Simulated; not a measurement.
Two isomers of C2H5ClOSSi: A = `OC[Si]1(Cl)CS1`, B = `C[Si](S)(Cl)C=O`.

Isolated molecules relaxed with PBE0-D4/def2-TZVP; ΔE leaves out vibrations. CBS: MP2 limit from def2 TZ/QZ plus the TZ coupled-cluster correction, frozen cores. DFT in def2-TZVPP. B3LYP here is the variant with VWN-RPA as its local correlation; programs differ in this. Each species was taken in one conformer, which may not be the lowest.

**Question.** Which is lower in electronic energy at CCSD(T)/CBS, and by how much? (Estimate.)

**Answer.** Computed: B, by 15.4 kcal/mol.

**Question.** Give E(B) − E(A) in kcal/mol with CCSD/def2-TZVPP, PBE0-D4, CCSD(T)/def2-TZVPP, ωB97M-V, B3LYP, HF/def2-TZVPP, r2SCAN-D4. (Best estimate.)

**Answer.** Computed: CCSD/def2-TZVPP -17.2, PBE0-D4 -12.5, CCSD(T)/def2-TZVPP -16.4, ωB97M-V -15.4, B3LYP -18.1, HF/def2-TZVPP -23.5, r2SCAN-D4 -14.4. None reverses the order clearly.

Largest T1 diagnostic: 0.013.

In def2-TZVPP, CCSD(T) changes the Hartree–Fock value by +7.1 kcal/mol (the triples alone add +0.8 kcal/mol) and MP2 changes it by +9.4 kcal/mol. From PBE to PBE0 (25 % exact exchange), in def2-TZVPP and without D4, E(B) − E(A) moves by +1.0 kcal/mol.

Wall times of runs on species here (11 atoms): PBE0-D4/def2-TZVPP single point (2 runs), 4.8 to 31 s each; CCSD(T)/def2-TZVPP single point (2 runs), 3.4 to 9.1 min each. They ran on 4 threads of Intel Xeon Platinum 8259CL or Intel Xeon at 2.5 GHz. The hosts were shared with other jobs. The program was a development build.
